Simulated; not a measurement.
Values are calculated unless marked as measured or tabulated.
All-electron atom: Fr in [Rn] 7s1. Level of theory: scalar-relativistic Kohn-Sham, PBE, spin-polarised, spherical densities, point nucleus; open shells are filled with parallel spins first (spin-orbit coupling, left out, can overturn this in heavy ions); hard spherical wall at 3.5 bohr (a radial shooting solver on a logarithmic mesh with Libxc functionals).

Unscreened Slater integrals over Kohn-Sham orbitals (hartree). They are taken over the spin-up orbitals. Empty in this configuration: 6d.

F0(7s,7s): 0.41066
F0(7s,6p): 0.42709
G1(7s,6p): 0.069591
F0(7s,6s): 0.44956
G0(7s,6s): 0.045097
F0(7s,5d): 0.51782
G2(7s,5d): 0.059878
F0(7s,6d): 0.40868
G2(7s,6d): 0.11409
F0(6p,6p): 0.45751
F2(6p,6p): 0.26432
F0(6p,6s): 0.48286
G1(6p,6s): 0.31915
F0(6p,5d): 0.54192
F2(6p,5d): 0.18853
G1(6p,5d): 0.065522
G3(6p,5d): 0.059635
F0(6p,6d): 0.43187
F2(6p,6d): 0.24170
G1(6p,6d): 0.26971
G3(6p,6d): 0.18262
F0(6s,6s): 0.51863
F0(6s,5d): 0.60683
G2(6s,5d): 0.11546
F0(6s,6d): 0.44963
G2(6s,6d): 0.16084
F0(5d,5d): 0.86066
F2(5d,5d): 0.45385
F4(5d,5d): 0.30629
F0(5d,6d): 0.49915
F2(5d,6d): 0.15430
F4(5d,6d): 0.076926
G0(5d,6d): 0.037204
G2(5d,6d): 0.049578
G4(5d,6d): 0.042276
F0(6d,6d): 0.41422
F2(6d,6d): 0.24112
F4(6d,6d): 0.17470

Time and hardware: the run behind this needed 0.38 s on one thread (processor not recorded).
